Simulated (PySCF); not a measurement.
# trans-Sn(SMe2)2F4: computed shieldings and shifts

trans-Sn(SMe2)2F4, C4H12F4S2Sn.

Cartesian coordinates in Å; atom numbers follow the order of the lines, from 1:
```xyz
23

Sn   -0.007   -0.002    0.000
S    -0.135   -0.017    2.604
C    -1.334   -1.363    2.739
C    -1.192    1.441    2.761
H    -2.165   -1.162    2.050
H    -1.667   -1.453    3.781
H    -0.812   -2.271    2.412
H    -2.039    1.335    2.070
H    -1.513    1.549    3.805
H    -0.581    2.296    2.446
S     0.123    0.022   -2.605
C     1.173   -1.440   -2.768
C     1.329    1.362   -2.735
H     2.020   -1.341   -2.076
H     1.497   -1.543   -3.812
H     0.558   -2.294   -2.459
H     2.159    1.154   -2.047
H     1.662    1.454   -3.778
H     0.812    2.271   -2.404
F     1.959   -0.123   -0.056
F    -1.973    0.119    0.063
F     0.113    1.960    0.017
F    -0.129   -1.963   -0.029
```

GIAO calculations in PySCF 2.14 on the PBE0-D3(BJ)/def2-SVP structure: isolated species, scalar relativity only through the core potential, equivalent atoms averaged; basis pcSseg-1 (def2-TZVP on Sn).

**Question.** Give the isotropic shieldings (ppm) with PBE0, wB97X-D.

**Answer.** 
| atoms | environment | PBE0 | wB97X-D |
| --- | --- | --- | --- |
| S2/S11 | sulfur bonded to 2 C, Sn | 539 | 544 |
| F20/F21/F22/F23 | fluorine bonded to Sn | 307.4 | 316.3 |
| C3/C4/C12/C13 | carbon bonded to S, 3 H | 160.5 | 160.8 |
| H5/H6/H7/H8/H9/H10/H14/H15/H16/H17/H18/H19 | hydrogen on a carbon bonded to S | 28.60 | 28.73 |
| HOMO–LUMO gap (eV) | – | 6.94 | 10.48 |

**Question.** And the chemical shifts, against references computed in the same way?

**Answer.** 
```
                                     atoms  nucleus, reference    PBE0  wB97X-D
                                    S2/S11            33S, CS2     -43      -50
                           F20/F21/F22/F23          19F, CFCl3  -130.2   -129.1
                             C3/C4/C12/C13            13C, TMS    24.0     23.8
H5/H6/H7/H8/H9/H10/H14/H15/H16/H17/H18/H19             1H, TMS    2.67     2.65
```

**Question.** Which part of the shielding of S2/S11 depends on the functional?

**Answer.** Diamagnetic: PBE0 1060, wB97X-D 1061 ppm; paramagnetic: PBE0 -522, wB97X-D -517 ppm. The diamagnetic part, set mainly by inner electrons, hardly moves; the paramagnetic part goes with low-lying magnetically allowed excitations and carries the spread.

Sn is described by an effective core potential, so it has no shielding of its own here; spin–orbit effects on the atoms bonded to it, which can be large, are absent, and the values of these neighbours are rough. Unscaled 19F shifts against computed CFCl3 carry errors that often reach 10 to 50 ppm.

Wall time of the runs with 23 atoms in the input: PBE0/pcSseg-1 Sn:def2-TZVP NMR shielding, 67 s; wB97X-D/pcSseg-1 Sn:def2-TZVP NMR shielding, 73 s. They ran on 2 threads of Intel Xeon 6975P-C. This isn't a like-for-like benchmark. The hosts were shared, so the times are rough.
